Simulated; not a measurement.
Consider the ligand exchange at the Si–N bond: `BC[SiH2]N=C=C` + HCl → `BC[SiH2]Cl` + `C=C=N`.

Calculated with an electronic-structure code (gas phase, PBE0-D4/def2-TZVP geometries, no zero-point term in ΔE). CCSD(T)/CBS is the MP2 limit (def2-TZVPP, def2-QZVPP) plus CCSD(T) − MP2 in def2-TZVPP, frozen cores. This one scheme is used for every species. Each species was taken in one conformer, which may not be the lowest.

```json
{"species": "`BC[SiH2]N=C=C`", "CCSD/def2-TZVPP energy (Eh)": "-487.34389"}
{"species": "HCl", "CCSD/def2-TZVPP energy (Eh)": "-460.32332"}
{"species": "`BC[SiH2]Cl`", "CCSD/def2-TZVPP energy (Eh)": "-815.21928"}
{"species": "`C=C=N`", "CCSD/def2-TZVPP energy (Eh)": "-132.45915"}
```

Q: Work out ΔE.

A: ΔE = (-815.21928) + (-132.45915) − (-487.34389) − (-460.32332) = -0.01122 Eh = -7.0 kcal/mol. CCSD(T)/CBS gives -7.5 kcal/mol.

Largest T1 diagnostic among the species: 0.015.

The D4 term adds +1.2 kcal/mol with B3LYP and +0.7 kcal/mol with PBE0; it sums over pairs of atoms, weighted by their polarisabilities, and B3LYP, whose exchange is more repulsive, gets the larger term. In def2-TZVPP, CCSD(T) changes the Hartree–Fock value by +0.8 kcal/mol (the triples alone add +0.2 kcal/mol) and MP2 changes it by +1.5 kcal/mol.

B3LYP here is the variant with VWN-RPA as its local correlation; programs differ in this.

Wall-clock times of runs on species here (2 to 14 atoms): PBE0-D4/def2-TZVPP single point (4 runs), 0.2 to 4.5 s each; CCSD(T)/def2-TZVPP single point (4 runs), 0.25 s to 19 min each. They ran on 2 to 4 threads of Arm Neoverse V1 or Arm Neoverse V2 (where recorded). Some hosts were shared with other jobs. The program was a development build.
